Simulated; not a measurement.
Reactions of C9H16, SMILES `C#CCCCCCCC`.

Calculated with an electronic-structure code (gas phase, PBE0-D4/def2-TZVP geometries, no zero-point term in ΔE). CBS: MP2 limit from def2 TZ/QZ plus the TZ coupled-cluster correction, frozen cores. This one scheme is used for every species. Functionals use def2-TZVPP. Elements past krypton have def2 core potentials. For Br, Se, Te outer-core shells are correlated without core-valence functions, which leaves a few kJ/mol of doubt a bond. Scalar relativity is left out up to krypton. Each species was taken in one conformer, which may not be the lowest.

| reaction | PBE-D4 (kJ/mol) | CCSD/CBS(def2) (kJ/mol) | CCSD(T)/CBS(def2) (kJ/mol) |
| --- | --- | --- | --- |
| `C#CCCCCCCC` + HBr → `CCCCCCCBr` + `C#C` | 33 | 27 | 26 |
| `C#CCCCCCCC` + `O[Si](O)(O)O` → `CCO[Si](O)(O)O` + `C#CCCCCC` | 36 | 42 | 43 |
| `C#CCCCCCCC` + `C=CSC` → `C#CC(=C)SC` + `CCCCCCC` | -18 | -8 | -12 |
| `C#CCCCCCCC` + `O=CO` → `CCCC(=O)O` + `C#CCCCC` | -32 | -32 | -31 |
| `C#CCCCCCCC` + `C#CC` → `CC#CCCCC` + `C#CCCC` | -30 | -21 | -20 |
| `C#CCCCCCCC` + H₂Te → `CCC[TeH]` + `C#CCCCC` | -9 | -9 | -11 |
| `C#CCCCCCCC` + H₂S → `CCCCCS` + `C#CCC` | 2 | 10 | 9 |
| `C#CCCCCCCC` + H₂Se → `C#CC[SeH]` + `CCCCCC` | 12 | 19 | 18 |
| `C#CCCCCCCC` + `CC(C)N` → `CCCCNC(C)C` + `C#CCCC` | 24 | 32 | 31 |
| `C#CCCCCCCC` + `C[SiH3]` → `C#CCC[SiH3]` + `CCCCCC` | 14 | 16 | 16 |

Largest T1 diagnostic: 0.016, for `O=CO`.

Wall-clock times of runs on species here: PBE0-D4/def2-TZVP vibrational analysis (16 runs), 1.5 s to 4.1 min each. They ran on 2 to 4 threads of various AMD EPYC and Arm Neoverse processors (where recorded), plus one NVIDIA H100 GPU for one of the runs. Some shared hosts and GPUs; development build.
